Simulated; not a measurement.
Geometry optimisation, DFT LDA, scalar-relativistic, plane waves, PAW.

input.yaml

```yaml
crystal:
  lattice:
    - [6.764987, 0.0, 0.0]
    - [0.0, 6.764987, 0.0]
    - [0.0, 0.0, 6.764987]
  atoms:
    - { symbol: O, position: [0.16051, 0.685417, 0.264601] }
    - { symbol: H, position: [0.1665244, 0.8017681, 0.1813856] }
    - { symbol: H, position: [0.1610659, 0.5763941, 0.1717988] }
    - { symbol: O, position: [0.4122085, 0.6612836, 0.7006614] }
    - { symbol: H, position: [0.320482, 0.6668942, 0.5908737] }
    - { symbol: H, position: [0.4437652, 0.5221217, 0.7123534] }
    - { symbol: O, position: [0.7794976, 0.8549127, 0.3302608] }
    - { symbol: H, position: [0.8167933, 0.9555832, 0.2355346] }
    - { symbol: H, position: [0.7786359, 0.7339321, 0.2537001] }
    - { symbol: O, position: [0.7851936, 0.405497, 0.4506566] }
    - { symbol: H, position: [0.8877912, 0.3550312, 0.536828] }
    - { symbol: H, position: [0.7110621, 0.4952943, 0.5339605] }
    - { symbol: O, position: [0.8323813, 0.1330424, 0.8531173] }
    - { symbol: H, position: [0.8394971, 0.2105368, 0.7329402] }
    - { symbol: H, position: [0.9321249, 0.0319257, 0.8350837] }
    - { symbol: O, position: [0.4756057, 0.9683625, 0.0579788] }
    - { symbol: H, position: [0.4093846, 1.0637758, -0.0257448] }
    - { symbol: H, position: [0.4517319, 0.8429498, -0.0068308] }
    - { symbol: O, position: [0.2952441, 0.1038055, 0.4712658] }
    - { symbol: H, position: [0.3872159, 0.0860355, 0.3629884] }
    - { symbol: H, position: [0.1779996, 0.0333089, 0.4290459] }
    - { symbol: O, position: [0.9553682, 0.5340526, 0.7862881] }
    - { symbol: H, position: [0.9450844, 0.627762, 0.6785321] }
    - { symbol: H, position: [1.0328049, 0.4267568, 0.7316095] }
    - { symbol: O, position: [0.3830006, 0.3949365, 0.3084452] }
    - { symbol: H, position: [0.4091041, 0.5287346, 0.3522087] }
    - { symbol: H, position: [0.3694831, 0.4069648, 0.16642] }
    - { symbol: O, position: [0.0634682, 0.8205589, 0.9166707] }
    - { symbol: H, position: [-0.0586045, 0.8116477, 0.8423914] }
    - { symbol: H, position: [0.1373352, 0.7048818, 0.8759147] }
    - { symbol: Li, position: [0.6662437, 0.4917783, 0.027242] }
    - { symbol: O, position: [0.0676302, 0.2025077, 0.1314579] }
    - { symbol: H, position: [0.1243656, 0.3181417, 0.1974542] }
basis:
  ecutwfc: 420.0
kpoints:
  mp_grid: { grid: [1, 1, 1] }
hamiltonian:
  xc: lda
scf:
  occupations: { method: fermi_dirac, width: 0.02 }
  lower_state_search: "off"
relax:
  f_tol: 0.3
  max_steps: 15
  adjacent_minimum: "off"
```

Command:

```bash
$ dft run input.yaml --threads 1 --pin off --max-ram 3072MiB --backend cpu --events-out ev --progress --plain --runs-dir out
```

**Question.** Where does it end, and by what steps?

**Answer.** It did not converge within its limit. Limits of this set-up: coarse k mesh. After 14 steps the energy has fallen by 10.366 eV; O25 moved furthest, 1.64 Å. Joined: O10–Li31, O13–Li31, O25–Li31.

```
step  energy less start (eV)  largest force component (eV/Å)  accepted
   0                  0.0000                           1.977       yes
   1                 -1.9695                           1.372       yes
   2                 -3.1697                           2.220       yes
   3                 -4.2410                           1.976       yes
   4                 -5.2192                           1.498       yes
   5                 -6.0400                           1.654       yes
   6                 -6.8053                           1.745       yes
   7                 -7.5654                           1.540       yes
   8                 -8.1689                           1.452       yes
   9                 -8.7006                           1.211       yes
  10                 -9.1817                           0.835       yes
  11                 -9.5330                           1.122       yes
  12                 -9.8218                           1.067       yes
  13                -10.0886                           1.074       yes
  14                -10.3664                           0.900       yes
```

```xyz
33
Lattice="6.7650 0.0000 0.0000 0.0000 6.7650 0.0000 0.0000 0.0000 6.7650" Properties=species:S:1:pos:R:3
O 1.248 4.516 1.925
H 1.577 5.149 1.234
H 1.003 3.591 1.389
O 2.025 4.713 4.354
H 1.822 4.606 3.348
H 2.621 3.987 4.637
O 5.780 5.828 2.421
H 5.343 6.198 1.626
H 6.527 5.239 2.088
O 5.327 2.588 2.871
H 5.991 2.604 3.618
H 4.824 3.413 3.021
O 5.215 0.750 6.431
H 4.973 1.081 5.541
H 6.077 0.230 6.282
O 2.732 6.600 0.793
H 2.043 7.113 0.315
H 3.539 6.619 0.177
O 1.107 0.819 2.775
H 1.902 0.359 2.418
H 0.368 0.149 2.776
O 6.593 3.235 5.194
H 7.366 3.713 4.798
H 6.980 2.772 6.025
O 3.448 2.987 0.725
H 3.230 3.794 1.234
H 2.506 2.615 0.602
O 0.399 5.784 6.158
H -0.175 4.985 6.021
H 1.120 5.605 5.480
Li 5.288 2.245 0.977
O 0.793 2.432 0.675
H 0.813 1.772 1.430
```

The run took 29 s on 1 thread of Arm Neoverse V1, on a shared host, peak memory 0.34 GiB.
